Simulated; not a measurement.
Cn, configuration [Rn] 5f14 6d10 7s2 (a chosen configuration; the ground configuration is not known). Method: scalar-relativistic Kohn-Sham, PBE, spin-polarised, spherical densities, finite nucleus; Fermi nuclear charge, rms radius 6.07 fm (estimated from 0.836 A^(1/3) + 0.57 fm); computed with a radial shooting solver on a logarithmic mesh with Libxc functionals.

Local quantities along the radius. ELF = 1/(1 + alpha^2) is the electron localisation function; alpha = (tau - tau_W)/tau_unif compares the Pauli kinetic energy density with that of the uniform gas (summed over spins). tau is taken from the large components.

| r (bohr) | ELF | alpha |
|---|---|---|
| 0.001328 | 0.999 | 0.02335 |
| 0.001546 | 0.999 | 0.02744 |
| 0.001814 | 0.999 | 0.03304 |
| 0.002112 | 0.998 | 0.04010 |
| 0.002478 | 0.997 | 0.05020 |
| 0.002885 | 0.996 | 0.06352 |
| 0.003386 | 0.993 | 0.08354 |
| 0.003941 | 0.988 | 0.1114 |
| 0.004588 | 0.977 | 0.1528 |
| 0.005385 | 0.954 | 0.2197 |
| 0.006268 | 0.908 | 0.3187 |
| 0.007356 | 0.813 | 0.4798 |
| 0.008564 | 0.668 | 0.7048 |
| 0.01005 | 0.495 | 1.010 |
| 0.0117 | 0.376 | 1.290 |
| 0.01362 | 0.333 | 1.414 |
| 0.01598 | 0.375 | 1.291 |
| 0.01861 | 0.485 | 1.030 |
| 0.02184 | 0.626 | 0.7732 |
| 0.02542 | 0.722 | 0.6213 |
| 0.02983 | 0.756 | 0.5683 |
| 0.03473 | 0.718 | 0.6262 |
| 0.04043 | 0.600 | 0.8173 |
| 0.04744 | 0.429 | 1.153 |
| 0.05523 | 0.348 | 1.369 |
| 0.06481 | 0.414 | 1.190 |
| 0.07546 | 0.570 | 0.8684 |
| 0.08855 | 0.684 | 0.6792 |
| 0.1031 | 0.673 | 0.6969 |
| 0.12 | 0.529 | 0.9444 |
| 0.1408 | 0.355 | 1.348 |
| 0.1639 | 0.379 | 1.281 |
| 0.1924 | 0.574 | 0.8615 |
| 0.224 | 0.695 | 0.6619 |
| 0.2628 | 0.663 | 0.7130 |
| 0.306 | 0.467 | 1.069 |
| 0.3562 | 0.295 | 1.547 |
| 0.418 | 0.403 | 1.218 |
| 0.4866 | 0.607 | 0.8048 |
| 0.5711 | 0.645 | 0.7426 |
| 0.6648 | 0.562 | 0.8833 |
| 0.7802 | 0.459 | 1.086 |
| 0.9083 | 0.440 | 1.129 |
| 1.057 | 0.494 | 1.012 |
| 1.241 | 0.546 | 0.9112 |
| 1.445 | 0.549 | 0.9059 |
| 1.695 | 0.524 | 0.9525 |
| 1.973 | 0.498 | 1.004 |
| 2.316 | 0.466 | 1.070 |
| 2.696 | 0.414 | 1.190 |
| 3.139 | 0.327 | 1.433 |
| 3.683 | 0.208 | 1.949 |
| 4.288 | 0.104 | 2.938 |
| 5.032 | 0.035 | 5.218 |
| 5.858 | 0.009 | 10.57 |
| 6.874 | 0.001 | 27.07 |
| 8.003 | 0.000 | 81.70 |

On this mesh the ELF has minima near r = 0.014, 0.055, 0.14, 0.36, 0.91 bohr, which separate the shells, and maxima near 0.030 (0.76), 0.089 (0.68), 0.22 (0.70), 0.57 (0.64), 1.4 (0.55).

Self-consistent cycle (total energy in hartree, residual of the potential): 1: -46909.29896, 2e+01; 2: -46913.47717, 1e+01; 3: -46910.27155, 2e+00; 4: -46909.06747, 2e-01; 5: -46909.06862, 2e-02; 6: -46909.07394, 1e-02; 7: -46909.07377, 6e-03; 8: -46909.07369, 5e-04; 9: -46909.07371, 2e-04; 10: -46909.07371, 1e-05; 11: -46909.07371, 7e-06; 12: -46909.07371, 1e-07; 13: -46909.07371, 2e-08; 14: -46909.07371, 8e-10.

Time and hardware: the calculation behind this took 0.5 s of wall time on one thread (processor not recorded).
